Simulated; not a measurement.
Reactions of FH2InO, SMILES `[OH][InH][F]`.

Calculated with an electronic-structure code (gas phase, PBE0-D4/def2-TZVP geometries, no zero-point term in ΔE). CBS: MP2 limit from def2 TZ/QZ plus the TZ coupled-cluster correction, frozen cores. This one scheme is used for every species, atoms too. No spin–orbit coupling; open shells (•) take unrestricted orbitals. Spin–orbit coupling would lower the free atoms: a little for Cl. def2 core potentials past Kr. Bonds to Ge, I, In are less sure, by a few kJ/mol each and by 10 to 20 or more in all where they break to atoms, as the def2 sets lack core-valence functions. Scalar relativity is left out up to krypton. Each species was taken in one conformer, which may not be the lowest.

Question: Order these by ΔE at CCSD(T)/CBS, lowest first. (An estimate is asked.)
A. `[OH][InH][F]` + Cl• → `[O][InH][F]`• + HCl
B. `[OH][InH][F]` + BH₃ → `[BH2][InH][F]` + H₂O
C. `[OH][InH][F]` + GeH₄ → `[F][InH][GeH3]` + H₂O
D. `[OH][InH][F]` + `CNC` → `C[N](C)[InH][OH]` + H–F
E. `[OH][InH][F]` + HI → `[F][InH][I]` + H₂O
F. `[OH][InH][F]` + HCl → `[OH][InH][Cl]` + H–F
G. `[OH][InH][F]` + Cl• → `[OH][In][F]`• + HCl
H. `[OH][InH][F]` + `O[SiH](O)O[Si](O)(F)F` → `[OH][InH][OH]` + `O[SiH](O)O[Si](F)(F)F`

Answer: G (-1.50 eV), E (-1.26 eV), F (-0.67 eV), C (-0.31 eV), H (-0.04 eV), B (+0.29 eV), D (+0.45 eV), A (+0.76 eV).

Largest T1 diagnostic: 0.021, for `[OH][In][F]`•.

Wall times of runs on species here: PBE0-D4/def2-TZVP vibrational analysis (16 runs), 0.8 s to 3.1 min each. They ran on 2 to 3 threads of AMD EPYC 7R13 or Intel Xeon Platinum 8375C (where recorded), plus one NVIDIA H100 GPU for 2 of the runs. Some shared hosts and GPUs; development build.
